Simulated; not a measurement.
Values are calculated unless marked as measured or tabulated.
Problem. Ionisation of the actinium ion Ac+, [Rn] 7s2, to Ac2+, [Rn] 7s1, under several functionals. Scalar-relativistic Kohn-Sham, spin-polarised, spherical densities, point nucleus; open shells are filled with parallel spins first (spin-orbit coupling, left out, can overturn this in heavy ions); a radial shooting solver on a logarithmic mesh with Libxc functionals. The NIST Atomic Spectra Database gives 11.75 eV (semi-empirical). Rank these functionals by the error of their Delta-SCF ionisation energy: exchange-only B88; exchange-only LDA; OLYP; SOGGA; LDA (Slater exchange, VWN5 correlation); HCTH/407; LDA (Slater exchange, Perdew-Zunger correlation).

Solution. From best to worst: SOGGA 11.627 eV (-0.123); OLYP 11.501 eV (-0.249); LDA (Slater exchange, VWN5 correlation) 12.012 eV (+0.262); LDA (Slater exchange, Perdew-Zunger correlation) 12.034 eV (+0.284); HCTH/407 12.138 eV (+0.388); exchange-only B88 10.963 eV (-0.787); exchange-only LDA 10.891 eV (-0.859).

Run times: 14 timed runs behind this took 0.35 to 0.48 s of wall time each (median 0.4 s), on one thread (processor not recorded).
